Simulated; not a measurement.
Results of a calculation; reference values are marked as such.
Coulomb parameter of the 5f shell of the mendelevium ion Md+ in the model configuration [Rn] 5f11 7s1 7p2, as a second difference U = [E(n + 0.5) + E(n - 0.5) - 2 E(n)] / (0.5)^2 with all orbitals relaxed. "Bare": the charge of the atom changes with n. "Screened": the 7p shell takes up the change at fixed total charge, which measures U(5f,5f) + U(7p,7p) - 2 U(5f,7p). Level of theory: scalar-relativistic Kohn-Sham, PBE, spin-unpolarised, spherical densities, point nucleus (a radial shooting solver on a logarithmic mesh with Libxc functionals).

| case | configuration | E - E(n) (eV) |
|---|---|---|
| start | [Rn] 5f11 7s1 7p2 | 0.000 |
| bare +0.5 | [Rn] 5f11.5 7s1 7p2 | -12.479 |
| bare -0.5 | [Rn] 5f10.5 7s1 7p2 | 16.149 |
| screened +0.5 | [Rn] 5f11.5 7s1 7p1.5 | -9.321 |
| screened -0.5 | [Rn] 5f10.5 7s1 7p2.5 | 11.093 |

U(bare) = 14.680 eV, U(screened by 7p) = 7.086 eV, against the Slater integral F0(5f,5f) = 24.622 eV with frozen orbitals.

Run times: 5 timed runs behind this needed 0.21 to 0.22 s of wall time each (median 0.22 s), on one thread (processor not recorded).
